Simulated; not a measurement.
Task: Isoelectronic series with 49 electrons, all held in the configuration [Kr] 4d10 4f3, which need not be the ground one along the series. All-electron calculation, Dirac Kohn-Sham, PBE, spin-unpolarised, spherical densities, finite nucleus; open shells are shared between the two j in proportion to 2j + 1; Fermi nuclear charge, rms radius of each element as measured or else 0.836 A^(1/3) + 0.57 fm. Program: a radial shooting solver on a logarithmic mesh with Libxc functionals. Total energies (hartree) and orbital eigenvalues (Ry):

ion    E (hartree)      4f7/2      4f5/2      4d5/2
Pb33+  -20349.4905  -91.44585  -92.01052  -110.0362
Cf49+  -31479.1572  -187.7766  -189.4507  -213.9082
Sg57+  -38371.8474  -247.8600  -250.4653  -278.1330
Fl65+  -46390.8543  -315.8326  -319.7015  -350.5849

Estimate the row of Th41+.

Result: E (hartree) -25515.3507; 4f7/2 -135.6213; 4f5/2 -136.6341; 4d5/2 -157.8824.

Cost: 5 timed runs behind this took 0.12 to 0.13 s of wall time each (median 0.13 s), on one thread (processor not recorded).
